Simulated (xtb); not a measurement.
chlorotrifluoromethane (CClF3), singlet, at a GFN2-xTB geometry.

The xtb input:
```
$ xtb mol.xyz --gfn 0 --etemp 10000 --json

# file mol.xyz
5

F     -0.86134566    -0.63254016    -1.02874238
C     -0.35035604    -0.00774362     0.01889747
F     -0.84407447     1.21875581     0.05006863
F     -0.74576507    -0.64039210     1.11088556
Cl     1.42134135     0.03141469    -0.07666418
```

### Question
What is the computed partial charges in atom order (GFN0-xTB run with xtb 6.7.1)?

### Answer
F1 -0.24, C2 0.84, F3 -0.24, F4 -0.24, Cl5 -0.12

### Question
What is the computed HOMO-LUMO gap (GFN0-xTB)?

### Answer
6.14 eV
